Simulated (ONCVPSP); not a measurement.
LDA (Perdew-Wang 92) ONCV dataset for Pu (Z = 94), fully relativistic all-electron reference.

plutonium, optimised norm-conserving Vanderbilt (ONCV), made with ONCVPSP 4.0.1 (LDA (Perdew-Wang 92), fully relativistic). Core [Xe] 4f14 5d10, reference 5f6 6s2 6p6 6d0.5 7s1.5. Waves: 6s+7s: rc 2.70 bohr, ncon 4, nbas 8, qcut 4.9 1/bohr, 2 projectors; 6p: rc 3.00 bohr, ncon 4, nbas 7, qcut 4.4 1/bohr, 2 projectors, debl 0.9 Ha; 6d: rc 4.00 bohr, ncon 4, nbas 9, qcut 4.7 1/bohr, 3 projectors, debl 0.9 Ha; 5f: rc 1.15 bohr, ncon 5, nbas 8, qcut 10.8 1/bohr, 2 projectors, debl 2 Ha. Local part: polynomial inside 0.75 bohr (lpopt 5, dvloc0 0 Ha). Core correction: Teter function, fcfact 5.5, rcfact 1.75.

Open shells are filled in proportion to 2j + 1.

* Cutoffs needed: 90 Ha and 175 Ha (the cutoffs (Ha) at which the residual kinetic energy of the hardest occupied pseudo-wave falls to 1 and 0.1 mHa per electron)
* Ghost test: ghosts flagged at negative energy: s at -715.2 eV, s at -30.6 eV, p3/2 at -451.4 eV, d5/2 at -160.1 eV, p1/2 at -379.9 eV and 1 more; GHOST(+) flagged for p3/2 at 68.5 eV; a true bound ghost makes a file unfit for plane-wave use
* Configuration tests: 2 of 4 tests not solved or not reliable
* rms error of d²Exc/dni dnj: 6.44 mHa without and 1.59 mHa with the model core

Timing: the ONCVPSP run behind this took 12 s (wall time) on one thread (processor not recorded). Launch command: `oncvpspr.x < Pu.dat > Pu.out`.
